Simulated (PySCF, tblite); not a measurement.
Isomers of C4H8F2Si, one GFN2-xTB conformer each. Single-point energies are computed at PBE0/pcSseg-1 (PySCF, gas phase, no added dispersion term), electronic only.

```csv
SMILES,GFN2-xTB relative energy (kJ/mol)
F[C@@H]1CC[SiH2][C@H]1F,3.1
F[C@@H]1C[SiH2][C@@H](F)C1,0.0
F[C@@H]1CC[C@@H](F)[SiH2]1,13.8
FC(F)C[C@H]1C[SiH2]1,126.0
F[C@@H]1C[SiH2][C@H](F)C1,4.6
C[C@@]1(C(F)F)C[SiH2]1,114.0
F[C@@H]1CC[C@H](F)[SiH2]1,17.9
FC(F)[C@@H]1CC[SiH2]1,48.7
C=C([SiH3])CC(F)F,78.0
F[C@@H]1CC[SiH2][C@@H]1F,15.9
```

Conformers: `[F:1][C@@H:2]1[CH2:3][CH2:4][SiH2:5][C@H:6]1[F:7]` with F1–C2–C3–C4 -69°, C2–C3–C4–Si5 -38°, C3–C4–Si5–C6 15°, C4–Si5–C6–F7 -106°; `[F:1][C@@H:2]1[CH2:3][SiH2:4][C@@H:5]([F:6])[CH2:7]1` with F1–C2–C3–Si4 -159°, C2–C3–Si4–C5 14°, C3–Si4–C5–F6 -104°, Si4–C5–C7–C2 -36°; `[F:1][C@@H:2]1[CH2:3][CH2:4][C@@H:5]([F:6])[SiH2:7]1` with F1–C2–C3–C4 -80°, C2–C3–C4–C5 -50°, C3–C4–C5–F6 -80°, C4–C5–Si7–C2 -13°; `[F:1][CH:2]([F:3])[CH2:4][C@H:5]1[CH2:6][SiH2:7]1` with F1–C2–C4–C5 67°, C2–C4–C5–C6 -161°; `[F:1][C@@H:2]1[CH2:3][SiH2:4][C@H:5]([F:6])[CH2:7]1` with F1–C2–C3–Si4 -159°, C2–C3–Si4–C5 14°, C3–Si4–C5–F6 132°, Si4–C5–C7–C2 -36°; `[CH3:1][C@@:2]1([CH:3]([F:4])[F:5])[CH2:6][SiH2:7]1` with C1–C2–C3–F4 52°; `[F:1][C@@H:2]1[CH2:3][CH2:4][C@H:5]([F:6])[SiH2:7]1` with F1–C2–C3–C4 -82°, C2–C3–C4–C5 -51°, C3–C4–C5–F6 161°, C4–C5–Si7–C2 -16°; `[F:1][CH:2]([F:3])[C@@H:4]1[CH2:5][CH2:6][SiH2:7]1` with F1–C2–C4–C5 166°, C2–C4–C5–C6 -128°, C4–C5–C6–Si7 8°, C5–C6–Si7–C4 -7°, C2–C4–Si7–C6 125°; `[CH2:1]=[C:2]([SiH3:3])[CH2:4][CH:5]([F:6])[F:7]` with C1–C2–C4–C5 107°, C2–C4–C5–F6 70°; `[F:1][C@@H:2]1[CH2:3][CH2:4][SiH2:5][C@@H:6]1[F:7]` with F1–C2–C3–C4 -65°, C2–C3–C4–Si5 -32°, C3–C4–Si5–C6 4°, C4–Si5–C6–F7 145°.

What does PBE0/pcSseg-1 give for the same structures?

| SMILES | PBE0/pcSseg-1 E (Eh) | PBE0/pcSseg-1 (kJ/mol) | GFN2-xTB (kJ/mol) | point group |
| --- | --- | --- | --- | --- |
| F[C@@H]1C[SiH2][C@@H](F)C1 | -645.86460 | 0.0 | 0.0 | C1 |
| F[C@@H]1CC[SiH2][C@H]1F | -645.86333 | 3.3 | 3.1 | C1 |
| F[C@@H]1C[SiH2][C@H](F)C1 | -645.86173 | 7.6 | 4.6 | C1 |
| F[C@@H]1CC[SiH2][C@@H]1F | -645.86078 | 10.0 | 15.9 | C1 |
| F[C@@H]1CC[C@@H](F)[SiH2]1 | -645.85413 | 27.5 | 13.8 | C2 |
| FC(F)[C@@H]1CC[SiH2]1 | -645.85251 | 31.7 | 48.7 | C1 |
| F[C@@H]1CC[C@H](F)[SiH2]1 | -645.85088 | 36.0 | 17.9 | C1 |
| C=C([SiH3])CC(F)F | -645.84136 | 61.0 | 78.0 | C1 |
| C[C@@]1(C(F)F)C[SiH2]1 | -645.83553 | 76.3 | 114.0 | C1 |
| FC(F)C[C@H]1C[SiH2]1 | -645.83228 | 84.9 | 126.0 | C1 |

Both levels put the same isomer lowest; measured from each level's own lowest isomer, the values differ by up to 41.1 kJ/mol (FC(F)C[C@H]1C[SiH2]1: 126.0 against 84.9). As drawn, the highest has a three-membered ring and two fluorines on one carbon, which the lowest lacks. Neighbours about 10 kJ/mol apart or less (F[C@@H]1C[SiH2][C@@H](F)C1 and F[C@@H]1CC[SiH2][C@H]1F; F[C@@H]1CC[SiH2][C@H]1F and F[C@@H]1C[SiH2][C@H](F)C1; F[C@@H]1C[SiH2][C@H](F)C1 and F[C@@H]1CC[SiH2][C@@H]1F; F[C@@H]1CC[C@@H](F)[SiH2]1 and FC(F)[C@@H]1CC[SiH2]1; others) can change places with a better method, another conformer or zero-point energy. F[C@@H]1C[SiH2][C@@H](F)C1 and F[C@@H]1C[SiH2][C@H](F)C1 are stereoisomers, 7.6 kJ/mol apart in the conformers taken. F[C@@H]1CC[SiH2][C@H]1F and F[C@@H]1CC[SiH2][C@@H]1F are stereoisomers, 6.7 kJ/mol apart in the conformers taken. F[C@@H]1CC[C@@H](F)[SiH2]1 and F[C@@H]1CC[C@H](F)[SiH2]1 are stereoisomers, 8.5 kJ/mol apart in the conformers taken.

Which frontier levels, dipoles and rotational constants go with these structures?

```csv
SMILES,"HOMO (eV, PBE0/pcSseg-1)",LUMO (eV),dipole (D),"A, B, C (MHz)"
F[C@@H]1C[SiH2][C@@H](F)C1,-8.28,0.40,1.87,"3082, 1760, 1283"
F[C@@H]1CC[SiH2][C@H]1F,-8.17,0.56,1.27,"2429, 2210, 1611"
F[C@@H]1C[SiH2][C@H](F)C1,-8.19,0.40,1.90,"3253, 1634, 1171"
F[C@@H]1CC[SiH2][C@@H]1F,-8.04,0.51,3.06,"2649, 2258, 1542"
F[C@@H]1CC[C@@H](F)[SiH2]1,-7.98,0.47,0.04,"3417, 1765, 1379"
FC(F)[C@@H]1CC[SiH2]1,-8.31,0.10,2.67,"3764, 1489, 1137"
F[C@@H]1CC[C@H](F)[SiH2]1,-7.85,0.39,2.55,"3238, 1694, 1368"
C=C([SiH3])CC(F)F,-7.98,-0.60,2.12,"3370, 1360, 1047"
C[C@@]1(C(F)F)C[SiH2]1,-7.22,-0.04,2.58,"3305, 1537, 1422"
FC(F)C[C@H]1C[SiH2]1,-6.98,0.28,2.13,"4575, 1180, 999.3"
```

What happens when harmonic zero-point energies from GFN2-xTB frequencies are added?

```
                    SMILES  ZPE (kJ/mol)  electronic (kJ/mol)  with ZPE (kJ/mol)
F[C@@H]1C[SiH2][C@@H](F)C1         289.7                  0.0                0.0
   F[C@@H]1CC[SiH2][C@H]1F         289.8                  3.3                3.5
 F[C@@H]1C[SiH2][C@H](F)C1         289.7                  7.6                7.5
  F[C@@H]1CC[SiH2][C@@H]1F         289.7                 10.0               10.0
F[C@@H]1CC[C@@H](F)[SiH2]1         290.0                 27.5               27.8
     FC(F)[C@@H]1CC[SiH2]1         287.6                 31.7               29.7
 F[C@@H]1CC[C@H](F)[SiH2]1         290.0                 36.0               36.3
         C=C([SiH3])CC(F)F         275.5                 61.0               46.8
    C[C@@]1(C(F)F)C[SiH2]1         284.7                 76.3               71.4
      FC(F)C[C@H]1C[SiH2]1         285.7                 84.9               80.9
```

The zero-point energies span 14.5 kJ/mol. The order is unchanged.

As an exercise, what shares would exp(−E/RT) give at 1000 K from these electronic energies alone (no entropy, no degeneracies)?

RT = 8.314 kJ/mol: F[C@@H]1C[SiH2][C@@H](F)C1 40.9 %, F[C@@H]1CC[SiH2][C@H]1F 27.4 %, F[C@@H]1C[SiH2][C@H](F)C1 16.5 %, F[C@@H]1CC[SiH2][C@@H]1F 12.3 %, F[C@@H]1CC[C@@H](F)[SiH2]1 1.5 %, FC(F)[C@@H]1CC[SiH2]1 0.9 %, F[C@@H]1CC[C@H](F)[SiH2]1 0.5 %, C=C([SiH3])CC(F)F under 0.1 %, C[C@@]1(C(F)F)C[SiH2]1 under 0.1 %, FC(F)C[C@H]1C[SiH2]1 under 0.1 %.

Wall-clock times with 15 atoms in the input: PBE0/pcSseg-1 NMR shielding in PySCF (10 runs), 21 to 48 s each. They ran on one thread of Arm Neoverse N1 or Arm Neoverse V1. The times give a sense of scale. The hosts were shared, so the times are rough.
